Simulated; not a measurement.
The francium ion Fr3+, 84 electrons, occupied as [Hg] 6p4.

All-electron calculation, Dirac Kohn-Sham, PBE, spin-unpolarised, spherical densities, point nucleus; open shells are shared between the two j in proportion to 2j + 1. Program: a radial shooting solver on a logarithmic mesh with Libxc functionals.

Energy parts (hartree):
total: -24326.6037
kinetic: 29028.5310
electron-nucleus: -62056.7934
Hartree: 9133.7894
exchange-correlation: -432.1307

Orbitals (lengths in bohr, moments of r in powers of bohr; <r^-3> diverges for s and p1/2; r(max) is where P^2 peaks):
orbital     occ.  eigenvalue (hartree)      <r^2>  <r^-3>    r(max)  small-component weight
1s1/2          2             -3720.501  0.0003051       -  0.008939                1.12e-01
2s1/2          2             -680.7521   0.004539       -   0.05273                2.61e-02
2p1/2          2             -655.0903   0.003164       -   0.03815                2.62e-02
2p3/2          4             -548.1401   0.004337   28870   0.04646                2.26e-02
3s1/2          2             -168.6626    0.02936       -    0.1485                8.88e-03
3p1/2          2             -157.0568    0.02654       -    0.1380                8.83e-03
3p3/2          4             -132.7874    0.03276    6990    0.1546                7.78e-03
3d3/2          4             -114.1014    0.02477    1236    0.1195                7.67e-03
3d5/2          6             -109.0467    0.02644   980.6    0.1239                7.40e-03
4s1/2          2             -41.58115     0.1383       -    0.3321                3.14e-03
4p1/2          2             -36.45250     0.1391       -    0.3287                3.04e-03
4p3/2          4             -30.31285     0.1684    1782    0.3617                2.64e-03
4d3/2          4             -22.05666     0.1710   291.0    0.3509                2.43e-03
4d5/2          6             -20.91488     0.1806   225.1    0.3606                2.33e-03
4f5/2          6             -10.12292     0.1838   52.92    0.3122                1.98e-03
4f7/2          8              -9.84288     0.1891   49.85    0.3165                1.94e-03
5s1/2          2              -9.14282     0.6296       -    0.7048                9.33e-04
5p1/2          2              -7.26186     0.6996       -    0.7312                8.43e-04
5p3/2          4              -5.94535     0.8527   379.2    0.8043                7.11e-04
5d3/2          4              -3.23469      1.168   47.77    0.8926                5.27e-04
5d5/2          6              -3.05090      1.243   36.37    0.9184                4.98e-04
6s1/2          2              -2.00101      3.261       -     1.562                2.07e-04
6p1/2    1.33333              -1.50059      4.153       -     1.732                1.62e-04
6p3/2    2.66667              -1.29808      5.101   57.74     1.924                1.33e-04

The highest occupied level is 6p3/2 at -35.323 eV. The density falls to 0.001 e/bohr^3 at r = 3.77 bohr.

Cost: the calculation behind this took 0.15 s of wall time on one thread (processor not recorded).
